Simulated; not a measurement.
Harmonic frequencies (cm⁻¹) at PBE0-D4/def2-TZVP from the program: 375, 439, 549, 713, 727, 863, 967, 1215, 1400, 1735, 3201, 3308.

Which molecule is it?
A. `C=CCl`
B. `F/C=C/Cl`
C. `C=C(Cl)Br`
D. `C=C(F)Cl`

D.

Wall times of runs on species here: PBE0-D4/def2-TZVP vibrational analysis (4 runs), 15 to 73 s each. They ran on 2 to 4 threads of Intel Xeon Platinum 8488C (where recorded). Some shared hosts; development build.
